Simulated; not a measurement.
Reactions of CH4GaN, SMILES `C=[N][GaH2]`.

Isolated molecules relaxed with PBE0-D4/def2-TZVP; ΔE leaves out vibrations. CCSD(T)/CBS adds triple-zeta CCSD(T) − MP2 to the extrapolated MP2 energy (def2 sets, frozen cores). This one scheme is used for every species. Functionals use def2-TZVPP. B3LYP here is the variant with VWN-RPA as its local correlation; programs differ in this. Elements past krypton have def2 core potentials. For Ga, Sb, Se outer-core shells are correlated without core-valence functions, which leaves a few kJ/mol of doubt a bond. Scalar relativity is left out up to krypton. Each species was taken in one conformer, which may not be the lowest. Close contacts that the SMILES don't draw, and that count in the energies: Ga···S 2.70 Å in `N[SiH](S)[GaH2]`.

```tsv
reaction	CCSD/CBS(def2) (kJ/mol)	B3LYP-D4 (kJ/mol)	B2PLYP (kJ/mol)	PBE-D4 (kJ/mol)	CCSD(T)/CBS(def2) (kJ/mol)
`C=[N][GaH2]` + `C=C=N` → `N=C=[CH][GaH2]` + `C=N`	-11	-6	-8	-8	-12
`C=[N][GaH2]` + `NB1CS1` → `[GaH2][NH]B1CS1` + `C=N`	-29	-20	-21	-16	-29
`C=[N][GaH2]` + NH₃ → `[NH2][GaH2]` + `C=N`	-28	-19	-23	-17	-26
`C=[N][GaH2]` + `C[Se]C=N` → `C[Se][GaH2]` + `C=NC=N`	-98	-92	-92	-90	-97
`C=[N][GaH2]` + `C=CC#N` → `C=[CH][GaH2]` + `C=NC#N`	74	72	75	68	74
`C=[N][GaH2]` + `CC1OB1O` → `C=[N][GaH][CH3]` + `OB1CO1`	-25	-20	-21	-18	-25
`C=[N][GaH2]` + `CB(N)C[SiH3]` → `C[B](N)[GaH2]` + `C=NC[SiH3]`	126	124	128	118	125
`C=[N][GaH2]` + `CC[SiH2]S` → `S[SiH2][GaH2]` + `C=NCC`	58	55	61	47	58
`C=[N][GaH2]` + `C[SiH](N)S` → `N[SiH](S)[GaH2]` + `C=NC`	80	75	82	55	76
`C=[N][GaH2]` + `[OH][SbH2]` → `[GaH2][O][SbH2]` + `C=N`	-52	-47	-50	-40	-51
```

Largest T1 diagnostic: 0.017, for `C=[N][GaH2]`.

Wall-clock times of runs on species here (4 to 15 atoms): PBE-D4/def2-TZVPP single point (28 runs), 0.4 to 5.5 s each on 2 to 4 threads; PBE0-D4/def2-TZVP vibrational analysis (26 runs), 7.5 s to 5.3 min each on 2 to 4 threads, plus one NVIDIA H100 GPU for 2 of the runs. They ran on various AMD EPYC, Arm Neoverse and Intel Xeon processors (where recorded). Some hosts and some GPUs were shared with other jobs. The program was a development build.
